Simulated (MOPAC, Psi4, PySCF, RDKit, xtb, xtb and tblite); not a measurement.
Relaxed torsion scan: SMILES c1cc(sc1)C=Cc1cnccc1, singlet. Scanned: dihedral C1–C2–C3–S7; all other coordinates were relaxed at GFN2-xTB. Points at φ and −φ are mirror images.

Geometry of the scan point at 120° (Å):
```
22

C     -0.1670    -0.3317    -0.2102
C      0.7876     0.5684     0.0522
C      2.1981     0.2772    -0.0939
C      2.9127    -0.7621     0.4286
C      4.2524    -0.7954    -0.0133
C      4.5358     0.1969    -0.8941
S      3.1772     1.2058    -1.1952
C     -1.5980    -0.1065    -0.1425
C     -2.1862     1.0668     0.3381
C     -3.5637     1.1793     0.3493
C     -4.3219     0.1151    -0.1184
N     -3.7854    -1.0050    -0.5735
C     -2.4722    -1.1080    -0.5827
H      0.1291    -1.3358    -0.4879
H      0.5368     1.6005     0.2605
H      2.4966    -1.4600     1.1332
H      4.9693    -1.5293     0.3090
H      5.4610     0.4038    -1.3940
H     -1.5746     1.8773     0.7057
H     -4.0424     2.0743     0.7165
H     -5.4030     0.1552    -0.1282
H     -2.0817    -2.0433    -0.9654
```

- GFN2-xTB (xtb and tblite)
- MMFF94 // GFN2-xTB (RDKit)
- PBE/def2-SVP // GFN2-xTB (Psi4)
- PBE-D3(BJ)/def2-SVP // GFN2-xTB (Psi4)
- UFF // GFN2-xTB (RDKit)
- PM3, restricted, heats of formation // GFN2-xTB (MOPAC)
- AM1, restricted, heats of formation // GFN2-xTB (MOPAC)
- GFN1-xTB // GFN2-xTB (xtb)
- RKS-B3LYP/6-31G* = restricted B3LYP/6-31G*, spherical d, density fitting // GFN2-xTB (PySCF 2.14.0)
- RKS-B3LYP/LANL2DZ = restricted B3LYP/LANL2DZ, with its core potentials past Ne // GFN2-xTB (PySCF)
- RKS-LDA (SVWN5)/6-31G* = PySCF with restricted LDA (SVWN5)/6-31G*, spherical d, density fitting // GFN2-xTB

Least-squares fit of E(φ) = a0 + Σ (a_n cos nφ + b_n sin nφ), n = 1 to 4, to the 12 scan points, in kJ/mol above the lowest point of each profile (levels whose profile four harmonics don't fit are not listed):

```tsv
method	a0	a1	b1	a2	b2	a3	b3	a4	b4	rms of fit
GFN2-xTB	13.87	-1.02	0.00	-13.35	0.00	-0.83	0.00	1.40	0.00	0.14
MMFF94	9.85	3.72	0.00	-6.92	0.00	0.71	0.00	1.52	0.00	0.16
PBE/def2-SVP	15.45	-1.41	0.00	-14.96	0.00	-0.72	0.00	1.84	0.00	0.21
PBE-D3(BJ)/def2-SVP	15.76	-1.54	0.00	-15.14	0.00	-0.78	0.00	1.89	0.00	0.23
UFF	12.47	-1.10	0.00	-13.95	0.00	-0.11	0.00	3.38	0.00	0.56
PM3	4.95	2.04	0.00	-3.13	0.00	-0.01	0.00	-0.34	0.00	0.34
AM1	5.16	0.34	0.00	-4.95	0.00	0.28	0.00	-0.06	0.00	0.28
GFN1-xTB	13.22	-0.94	0.00	-12.79	0.00	-0.71	0.00	1.24	0.00	0.12
RKS-B3LYP/6-31G*	12.35	-1.11	0.00	-11.88	0.00	-0.88	0.00	1.58	0.00	0.11
RKS-B3LYP/LANL2DZ	14.29	-1.33	0.00	-13.09	0.00	-1.04	0.00	1.22	0.00	0.07
RKS-LDA (SVWN5)/6-31G*	16.39	-1.77	0.00	-15.68	0.00	-0.91	0.00	2.15	0.00	0.25
```
